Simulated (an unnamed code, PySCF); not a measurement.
Reaction 2 R1 → P1, each structure at its B3LYP-D3(BJ)/def2-SVP stationary point, reached from a drawn start (curvature not checked).
R1, Cl3Fe (SMILES [Cl][Fe]([Cl])[Cl]) (charge 0, multiplicity 6):
```tsv
atom	x (Å)	y (Å)	z (Å)
Fe	-0.0001	0.0000	-0.0022
Cl	2.1505	-0.0097	-0.0083
Cl	-1.0669	1.8674	-0.0010
Cl	-1.0835	-1.8577	0.0115
```
P1, Cl6Fe2 (SMILES [Cl][Fe]1([Cl])<-[Cl][Fe]([Cl])([Cl])<-[Cl]1) (charge 0, multiplicity 11, Z-matrix in Å and degrees):
```
Fe
Cl 1 2.1458
Cl 1 2.1458 2 117.50
Cl 1 2.3704 2 111.06 3 129.39
Fe 4 2.3704 1 87.69 2 113.70
Cl 5 2.1458 4 111.07 1 -113.70
Cl 5 2.1458 6 117.50 4 129.38
Cl 5 2.3704 6 111.06 7 129.39
```

P less R. No zero-point or thermal terms; open shells are unrestricted; no spin–orbit coupling. One arrangement of each flexible species, with no search for the lowest. The spin states of the d-block species are the ones drawn and need not be the lowest.

Correlated levels freeze the cores. CBS(a, b) extrapolates the correlation energy as X⁻³ and adds the Hartree–Fock energy of set b.

Codes used: unnamed code; PySCF for the D3/D4 terms. No computed number here is a measurement.

PBE/def2-TZVPP gives -1.260 eV for the reaction energy.

Question: Where do these levels fall relative to PBE: PBE-D3(BJ)/def2-TZVPP, r2SCAN/def2-TZVPP, PBE0/def2-TZVPP, wB97M-V/def2-TZVPP, MP2/CBS(def2-TZVPP, def2-QZVPP), MP2/CBS(def2-TZVPP, def2-QZVPP) + ΔCCSD(T)/def2-SVP.

Answer: PBE-D3(BJ)/def2-TZVPP -0.199; r2SCAN/def2-TZVPP -0.261; PBE0/def2-TZVPP -0.114; wB97M-V/def2-TZVPP -0.360; MP2/CBS(def2-TZVPP, def2-QZVPP) -0.395; MP2/CBS(def2-TZVPP, def2-QZVPP) + ΔCCSD(T)/def2-SVP -0.349 eV. 0 of 6 lie above PBE; the widest gap is to MP2/CBS(def2-TZVPP, def2-QZVPP).
